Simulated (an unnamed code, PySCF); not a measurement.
Gas-phase reaction 2 R1 → P1 + 2 P2, each structure at its B3LYP-D3(BJ)/def2-TZVP stationary point, reached from a drawn start (curvature not checked).
R1, CH4 (SMILES C) (charge 0, multiplicity 1):
```xyz
5

C      0.000     0.000     0.000
H     -0.711    -0.284    -0.774
H      0.116     1.083     0.007
H     -0.367    -0.332     0.970
H      0.963    -0.467    -0.203
```
P1: C2H4 (SMILES C=C), charge 0, multiplicity 1.
P2, H2 (SMILES [H][H]) (charge 0, multiplicity 1):
```xyz
2

H      0.3720     0.0000     0.0000
H     -0.3720     0.0000     0.0000
```

P less R. No zero-point or thermal terms.

Frozen-core correlation throughout.

Codes used: unnamed code (Gaussian orbitals); PySCF for the D3/D4 terms. All values are computed, each at the level named.

| level | reaction energy (kcal/mol) |
|---|---|
| BHLYP-D3(BJ)/def2-TZVPP | 61.81 |
| CAM-B3LYP/def2-TZVPP | 61.00 |
| CAM-B3LYP-D3(BJ)/def2-TZVPP | 60.86 |
| B2PLYP/def2-TZVPP | 58.74 |
| MP2/cc-pVDZ | 59.67 |
| MP2/cc-pVTZ | 59.50 |
| SCS-MP2/cc-pVQZ | 57.98 |
| CCSD(T)/cc-pVDZ | 58.32 |
| CCSD(T)/cc-pVQZ | ? |

Task: Some entries are withheld; supply them.

Result: 
- CCSD(T)/cc-pVQZ, reaction energy (kcal/mol): 58.08

The unnamed code is a program for electronic structure.
